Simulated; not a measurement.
Results of a calculation; reference values are marked as such.
Np14+, configuration [Xe] 4f14 5d10 6s1.

Code: a radial shooting solver on a logarithmic mesh with Libxc functionals. Model: scalar-relativistic Kohn-Sham, exchange-only LDA, spin-polarised, spherical densities, finite nucleus; open shells are filled with parallel spins first (spin-orbit coupling, left out, can overturn this in heavy ions); Fermi nuclear charge, rms radius 5.7436 fm.

Energy parts (hartree):
part                   energy
total             -28673.7745
kinetic            33833.6543
electron-nucleus  -72018.0998
Hartree             9959.6971
exchange            -449.0260

Orbitals (lengths in bohr, moments of r in powers of bohr; r(90%) holds 90 % of the orbital's charge):
| orbital | occ. | eigenvalue (hartree) | r(90%) | <r^2> |
|---|---|---|---|---|
| 1s up | 1 | -4379.454 | 0.0249 | 0.0002543 |
| 1s down | 1 | -4379.449 | 0.0249 | 0.0002543 |
| 2s up | 1 | -829.4034 | 0.0882 | 0.003793 |
| 2s down | 1 | -829.4010 | 0.0882 | 0.003793 |
| 2p up | 3 | -688.7626 | 0.0862 | 0.003406 |
| 2p down | 3 | -688.7604 | 0.0862 | 0.003406 |
| 3s up | 1 | -216.6144 | 0.214 | 0.02429 |
| 3s down | 1 | -216.6119 | 0.214 | 0.02429 |
| 3p up | 3 | -177.6557 | 0.224 | 0.02613 |
| 3p down | 3 | -177.6532 | 0.224 | 0.02613 |
| 3d up | 5 | -144.2377 | 0.211 | 0.02177 |
| 3d down | 5 | -144.2353 | 0.211 | 0.02177 |
| 4s up | 1 | -61.86170 | 0.450 | 0.1118 |
| 4s down | 1 | -61.85801 | 0.450 | 0.1118 |
| 4p up | 3 | -49.11804 | 0.490 | 0.1307 |
| 4p down | 3 | -49.11395 | 0.490 | 0.1307 |
| 4d up | 5 | -36.44550 | 0.520 | 0.1422 |
| 4d down | 5 | -36.44107 | 0.520 | 0.1422 |
| 4f up | 7 | -23.08891 | 0.535 | 0.1400 |
| 4f down | 7 | -23.08448 | 0.535 | 0.1400 |
| 5s up | 1 | -20.25801 | 0.911 | 0.4672 |
| 5s down | 1 | -20.24827 | 0.910 | 0.4667 |
| 5p up | 3 | -16.20404 | 1.02 | 0.5850 |
| 5p down | 3 | -16.19017 | 1.02 | 0.5834 |
| 5d up | 5 | -11.92412 | 1.18 | 0.7656 |
| 5d down | 5 | -11.90006 | 1.18 | 0.7609 |
| 6s up | 1 | -9.08608 | 1.72 | 1.715 |
| 6s down | 0 | -9.00638 | 1.72 | 1.705 |
| 5f up | 0 | -7.77380 | 1.49 | 1.171 |
| 5f down | 0 | -7.72683 | 1.48 | 1.155 |
| 6p up | 0 | -7.69935 | 1.93 | 2.148 |
| 6p down | 0 | -7.61098 | 1.93 | 2.144 |
| 6d up | 0 | -6.12672 | 2.24 | 2.863 |
| 6d down | 0 | -6.03986 | 2.24 | 2.879 |
| 7s up | 0 | -5.21707 | 2.83 | 4.734 |
| 7s down | 0 | -5.15798 | 2.85 | 4.795 |

The highest occupied level is 6s up at -247.24 eV. The electron density at the nucleus is 7.432e+06 e/bohr^3 (large components only). Spin moment in Bohr magnetons: 1. Summed over all electrons, <r^2> = 18.63 bohr^2, which gives a Langevin (diamagnetic) susceptibility term of -14.8 x 10^-6 cm^3/mol. The density falls to 0.001 e/bohr^3 at r = 2.21 bohr. The spin density at the nucleus is 2356 e/bohr^3 (1s 7, 2s 2, 3s 0, 4s -1, 5s -5, 6s 2353).

The calculation behind this took 41 s of wall time on one thread (processor not recorded).
